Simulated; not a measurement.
C₆H₁₀F₂Ge, SMILES `C=C[CH2][Ge]([F])([F])[CH2]C=C`. Total charge 0; spin multiplicity 1. All single points use the PBE0-D4/def2-TZVP geometry. It is one conformer, not always the lowest.

```xyz
19

C     2.396    0.518   -1.957
C     1.566   -0.283   -1.302
C     1.632   -0.577    0.157
Ge    0.407    0.552    1.165
F     1.189    2.083    1.412
F     0.273   -0.099    2.769
C    -1.396    0.894    0.516
C    -2.025   -0.345   -0.019
C    -2.853   -1.133    0.656
H     3.220    1.015   -1.456
H     2.278    0.704   -3.017
H     0.752   -0.755   -1.849
H     2.624   -0.377    0.568
H     1.370   -1.614    0.379
H    -1.947    1.294    1.371
H    -1.321    1.677   -0.242
H    -1.755   -0.618   -1.037
H    -3.151   -0.905    1.674
H    -3.261   -2.032    0.210
```

What is the dipole moment at r2SCAN/def2-TZVPP? (Estimate.)

Computed: 2.99 D, with components (-0.90, -1.22, -2.58) D in this frame, pointing from negative to positive charge.

And with PBE, B3LYP, ωB97M-V? (Estimate.)

The calculation gave: PBE 2.92 D, B3LYP 3.11 D, ωB97M-V 3.09 D.

Give the Mulliken charges with r2SCAN, PBE, ωB97M-V in def2-TZVPP. (Best estimate.)

Computed: 
```csv
atom,r2SCAN,PBE,ωB97M-V
C1,-0.18,-0.19,-0.20
C2,-0.14,-0.16,-0.16
C3,-0.17,-0.21,-0.33
Ge4,0.88,0.81,0.92
F5,-0.38,-0.34,-0.38
F6,-0.38,-0.34,-0.38
C7,-0.17,-0.21,-0.33
C8,-0.14,-0.16,-0.16
C9,-0.18,-0.19,-0.20
H10,0.07,0.08,0.10
H11,0.09,0.10,0.11
H12,0.09,0.10,0.12
H13,0.08,0.10,0.14
H14,0.10,0.11,0.15
H15,0.08,0.10,0.14
H16,0.10,0.11,0.15
H17,0.09,0.10,0.12
H18,0.07,0.08,0.10
H19,0.09,0.10,0.11
```

B3LYP here is the variant with VWN-RPA as its local correlation; programs differ in this.

Wall times of runs on this molecule (19 atoms): PBE0-D4/def2-TZVPP single point, 2.6 s; B97M-V/def2-TZVPP single point, 3.5 s; wB97M-V/def2-TZVPP single point, 4.7 s; PBE0-D4/def2-TZVP relaxation, 26 s. They ran on one NVIDIA H100 GPU, with 4 threads of AMD EPYC 7R13. The hosts and some GPUs were shared, and the program was a development build.
